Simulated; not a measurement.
Ideal-gas functions of ClH2O2Sn, SMILES `[OH][Sn]([OH])[Cl]` radical at 400 K and 1 bar, from a frequency run at PBE0-D4/def2-TZVP.

Molar mass 188.18 g/mol, point group C1 (symmetry number 1), electronic degeneracy 2, moments of inertia 106.872, 222.577, 279.111 u Å². Harmonic wavenumbers (cm⁻¹, unscaled): 93, 127, 159, 196, 239, 349, 597, 608, 807, 850, 3846, 3873.

Use S(trans) = R[1.5 ln M + 2.5 ln T − 1.1517]; rotational temperatures θ = 24.2544 K / I; S(rot) = R[ln(√π/σ · √(T³/θAθBθC)) + 1.5]; for each mode x = 1.438777 ν̃/T, S = R[x/(eˣ − 1) − ln(1 − e⁻ˣ)] and H = RT x/(eˣ − 1); 1 cm⁻¹ = 0.0119627 kJ/mol; R = 8.31446 J/(mol·K).

Question: By hand: the entropy, in J/(mol·K).

Answer: Translation 180.3. Rotation: θ = 0.2269, 0.109, 0.0869 K, giving 117.5. Vibration, mode by mode: 17.46, 14.90, 13.07, 11.39, 9.82, 6.95, 3.39, 3.29, 1.87, 1.65, 0.00, 0.00, in all 83.8. Electronic 5.8. Sum 387.4 J/(mol·K).

Question: By hand: H − E and G − E in kJ/mol, counted from the electronic energy.

Answer: Zero-point energy ½ × 11744 × 0.0119627 = 70.2; thermal vibration 16.9; translation, rotation and pV give 4 RT = 13.3. H − E = 100.4 kJ/mol, and G − E = 100.4 − 400 × 387.4/1000 = -54.6 kJ/mol.

Vibration gives 22 % of the entropy, 32.4 J/(mol·K) of it from the modes under 150 cm⁻¹: soft modes count most, and the harmonic formula is weakest for them. The sum counts one conformer and one mirror image; others add a mixing term.

Wall-clock times of runs on this molecule (6 atoms): PBE0-D4/def2-TZVP relaxation, 32 s; PBE0-D4/def2-TZVP vibrational analysis, 83 s. They ran on 4 threads of Intel Xeon Platinum 8259CL. The hosts were shared, and the program was a development build.
